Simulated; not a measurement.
Er2+, 66 electrons, occupied as [Xe] 4f12.

Calculated with a radial shooting solver on a logarithmic mesh with Libxc functionals: Dirac Kohn-Sham, BLYP, spin-unpolarised, spherical densities, point nucleus; open shells fill j = l - 1/2 first.

Energy parts (hartree):
| part | energy |
|---|---|
| total | -13099.9459 |
| kinetic | 14462.7637 |
| electron-nucleus | -32381.5480 |
| Hartree | 5098.6917 |
| exchange-correlation | -279.8533 |

Orbitals (lengths in bohr, moments of r in powers of bohr):
orbital,occ.,eigenvalue (hartree),<r^2>
1s1/2,2,-2106.821,0.0005677
2s1/2,2,-354.1634,0.008773
2p1/2,2,-337.3484,0.006328
2p3/2,4,-303.6396,0.007547
3s1/2,2,-79.74042,0.05794
3p1/2,2,-72.36625,0.05362
3p3/2,4,-65.28709,0.06047
3d3/2,4,-52.68051,0.04763
3d5/2,6,-51.13330,0.04953
4s1/2,2,-16.13702,0.2917
4p1/2,2,-13.19175,0.3048
4p3/2,4,-11.59791,0.3429
4d3/2,4,-6.75319,0.3876
4d5/2,6,-6.46374,0.4028
5s1/2,2,-2.42784,1.769
5p1/2,2,-1.63370,2.276
5p3/2,4,-1.43528,2.644
4f5/2,6,-0.65586,0.9008
4f7/2,6,-0.61600,0.9533

The highest occupied level is 4f7/2 at -16.762 eV. Summed over all electrons, <r^2> = 37.34 bohr^2, which gives a Langevin (diamagnetic) susceptibility term of -29.6 x 10^-6 cm^3/mol. For comparison, the ionisation energy in NIST's Atomic Spectra Database is 22.70 eV (semi-empirical). In exact Kohn-Sham theory the highest level is minus the ionisation energy, but local and semilocal functionals leave it too shallow, through self-interaction and a potential that decays too fast; potentials with the right tail come closer.

Beside tabulated values, note that spin-unpolarised runs miss the spin-polarisation part of the exchange energy of open shells.

Time and hardware: the calculation behind this needed 0.16 s of wall time on one thread (processor not recorded).
